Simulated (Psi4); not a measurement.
C₄H₉ (SMILES [CH2]CCC), doublet, geometry from GFN2-xTB. Base run: SVWN/6-31G (Psi4).

Geometry (Å):
```xyz
13

C      0.6373     1.8701    -0.0139
C      0.7201     0.4026    -0.0071
C     -0.6810    -0.2597     0.0061
C     -0.5788    -1.7783     0.0131
H     -1.5708    -2.2248     0.0223
H      0.5218     2.4131     0.9041
H      0.5088     2.4038    -0.9357
H     -0.0394    -2.1220     0.8931
H     -0.0519    -2.1309    -0.8710
H      1.2457     0.0471    -0.8976
H      1.2583     0.0561     0.8793
H     -1.2355     0.0704    -0.8742
H     -1.2230     0.0793     0.8908
```
Charge 0, spin multiplicity 2.
Orbitals are unrestricted.
All else is at Psi4's defaults (density fitting, Cartesian functions).
Base energy -156.84269 Eh.

Each row names what was changed in the base input (with any setting that the change needs).

```
change                                        ΔE vs base (mEh)  SCF cycles  grid points  basis functions
--------------------------------------------  ----------------  ----------  -----------  ---------------
base                                                     0.000          10       276738               54
df_basis_scf = cc-pvtz-jkfit                             0.035          10       276738               54
dft_spherical_points = 194                              -0.107          10       177719               54
diis_max_vecs = 15                                       0.000          10       276738               54
scf_type = dfdirj+cosx                                   0.000          11       276738               54
cholesky_tolerance = 1e-3 (with scf_type cd)            -6.925          10       276738               54
dft_radial_scheme = becke                                0.000          10       244362               54
dft_radial_scheme = mura                                 0.000          10       280626               54
dft_spherical_points = 974                              -0.019          10       890368               54
dft_radial_points = 150                                  0.000          10       548572               54
scf_initial_accelerator = ediis                          0.000          10       276738               54
level_shift = 1.0                                        0.000           9       276738               54
dft_pruning_scheme = treutler                            0.010          10       151418               54
```

Open shells are given as the SCF converged; they aren't shown to be the lowest states, and a large step between rows can be another state.
